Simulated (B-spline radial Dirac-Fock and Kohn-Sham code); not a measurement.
**Dispersion corrections for W to Bk**

Model: the dispersion relation over Dirac-Hartree-Slater subshell photoionisation cross sections, with the Kissel-Pratt high-energy constant (isolated atom, no bound-bound lines or fine structure). Program: a radial finite-basis atomic code. Values in electrons; * marks an element with an edge within 2 % of one of the energies, where the values are sensitive to the edge position.

| Z | element | f′ at 4000 eV | f″ at 4000 eV | f′ at 4510.9 eV | f″ at 4510.9 eV | f′ at 8047.8 eV | f″ at 8047.8 eV |
| --- | --- | --- | --- | --- | --- | --- | --- |
| 74 | W | -4.872 | 16.557 | -4.207 | 13.889 | -5.395 | 5.725 |
| 75 | Re | -5.165 | 17.400 | -4.348 | 14.613 | -5.144 | 6.037 |
| 76 | Os | -5.500 | 18.287 | -4.522 | 15.372 | -4.916 | 6.371 |
| 77 | Ir | -5.915 | 19.225 | -4.745 | 16.171 | -4.725 | 6.728 |
| 78 | Pt | -6.360 | 20.237 | -4.975 | 17.031 | -4.550 | 7.098 |
| 79 | Au | -6.904 | 21.247 | -5.269 | 17.895 | -4.404 | 7.478 |
| 80 | Hg | -7.566 | 22.281 | -5.630 | 18.782 | -4.275 | 7.870 |
| 81 | Tl | -8.372 | 23.357 | -6.057 | 19.706 | -4.168 | 8.281 |
| 82 | Pb | -9.391 | 24.441 | -6.560 | 20.641 | -4.087 | 8.697 |
| 83 | Bi* | -11.995 | 25.499 | -7.144 | 21.588 | -4.016 | 9.130 |
| 84 | Po | -11.564 | 25.705 | -7.857 | 22.649 | -3.953 | 9.599 |
| 85 | At* | -13.751 | 25.364 | -8.765 | 23.717 | -3.913 | 10.074 |
| 86 | Rn* | -13.256 | 26.611 | -10.196 | 24.785 | -3.891 | 10.555 |
| 87 | Fr | -14.207 | 27.818 | -10.705 | 24.752 | -3.899 | 11.036 |
| 88 | Ra* | -15.899 | 28.995 | -12.422 | 25.767 | -3.956 | 11.525 |
| 89 | Ac | -18.539 | 30.242 | -12.494 | 25.326 | -4.039 | 12.024 |
| 90 | Th* | -21.222 | 27.103 | -13.335 | 26.500 | -4.124 | 12.562 |
| 91 | Pa | -21.339 | 28.503 | -14.488 | 27.786 | -4.184 | 13.123 |
| 92 | U | -23.150 | 29.750 | -16.172 | 28.938 | -4.311 | 13.668 |
| 93 | Np* | -26.383 | 31.114 | -18.836 | 30.150 | -4.444 | 14.231 |
| 94 | Pu* | -34.889 | 32.568 | -20.899 | 26.954 | -4.582 | 14.820 |
| 95 | Am | -33.854 | 24.124 | -20.992 | 28.160 | -4.774 | 15.406 |
| 96 | Cm* | -40.354 | 10.631 | -22.752 | 29.312 | -5.016 | 15.983 |
| 97 | Bk | -30.503 | 11.154 | -25.864 | 30.743 | -5.219 | 16.629 |

Values without a named source are computed, but for edge energies of neutral atoms, which are taken from tables.
